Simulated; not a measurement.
The gradient vanishes at this geometry of [H9Si5]+ (point group C1).

```xyz
14

Si     0.0311     1.4189     0.3582
Si     2.1893     0.6199     0.0410
Si     1.0398    -1.3238     0.6675
Si    -1.1907    -1.0171    -0.2585
Si    -1.8415     1.2152    -0.8937
H     -0.3559     1.3479     1.7953
H      3.1321     1.2120     1.0118
H      2.5727     0.6894    -1.3844
H      1.4967    -2.5759     0.0175
H      0.9460    -1.4071     2.1418
H     -1.0356    -1.6589    -1.5876
H     -2.2015    -1.6169     0.6401
H     -1.7226     1.4202    -2.3487
H     -3.0598     1.6762    -0.2001
```
Charge +1, spin multiplicity 1.

Question: A frequency calculation with r2SCAN/def2-TZVP, unrestricted follows. What does it show?

Answer: Minimum. Vibrational wavenumbers (cm⁻¹): 48, 80, 123, 134, 294, 315 (the lowest ones). No other multiplicity that converged ends lower. At this point <S²> = 0.00.
